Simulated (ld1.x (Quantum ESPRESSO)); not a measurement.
Values are calculated unless marked as measured or tabulated.
Hardness and transferability of assorted potentials

Generated with ld1.x 7.5 (TM, RRKJ, ultrasoft, PAW), atompaw 4.2 or ONCVPSP 4.0.1. The cutoff is in Ry: for ld1.x and atompaw files where the sum of valence levels is converged to 10 mRy in a Bessel basis, for ONCV files where the hardest occupied wave has 1 mHa per electron of residual kinetic energy. The error is the largest all-electron minus pseudo excitation energy over each file’s own four to seven test configurations (ionisations up to +4, promotions, holes and added fractions of an electron), all of which were solved. The labels leave out finer settings (local radius, basis sizes, second energies), which also bear on the numbers. Spin-polarised tests are not counted. The rows are a selection from randomly drawn settings: files with unsolved tests, undetermined cutoffs or missed reference levels are left out.

A true bound ghost makes a file unfit for plane-wave use even where its test errors are small: the radial tests pick states by their node count and pass the ghost by.

| element | potential | cutoff (Ry) | largest error (meV) | bound ghosts |
| --- | --- | --- | --- | --- |
| N | TM, PBE, scalar-relativistic, rc 1.05/1.50/1.35 (spd), local smoothed, core correction yes, reference 2s2 2p3 | 55 | +978 | none |
| O | PAW, PBE, scalar-relativistic, rc 1.00/1.36/1.25 (spd), local smoothed, core correction yes, reference 2s2 2p2.5 | 40 | -8.8 | none |
| Cl | PAW, BP86, scalar-relativistic, rc 1.25/1.15/0.98 (spd), local smoothed, core correction yes, reference 3s2 3p5 | 30 | -85 | none |
| Rb | TM, PBE, scalar-relativistic, rc 3.40/3.85/4.20 (spd), local d, core correction yes, reference 4d0.5 5s0.5 5p0 | 6 | -4.4 | s |
| Nb | TM semilocal, PBE, scalar-relativistic, rc 2.15/1.30/2.55/2.30 (spdf), local s, core correction yes, reference 4p6 4d3 5s0 5p0 | 70 | +20 | none |
| Xe | TM semilocal, PBE, scalar-relativistic, rc 1.35/1.50/1.25 (spd), local p, core correction yes, reference 4d10 5s2 5p6 | 140 | +109 | none |
| W | PAW, PBE, scalar-relativistic, rc 2.80/3.25/2.30/1.20 (spdf), local smoothed, core correction yes, reference 4f14 5d4 6s2 6p0 | 140 | -1555 | none |
| At | TM, PBE, non-relativistic, rc 1.70/2.45/2.20 (spd), local smoothed, core correction yes, reference 6s2 6p5 | 40 | -6.9 | none |

Question: Fill in the row for Ta: TM, PBEsol, scalar-relativistic, rc 2.00/2.80/2.10 (spd), local p, core correction yes, reference 5d3 6s0 6p0.

Answer: cutoff 30 Ry, largest error -963 meV, bound ghosts: none.

Run times: 9 timed runs behind this needed 0.78 to 2.8 s of wall time each (median 1.6 s), on one thread (processor not recorded).
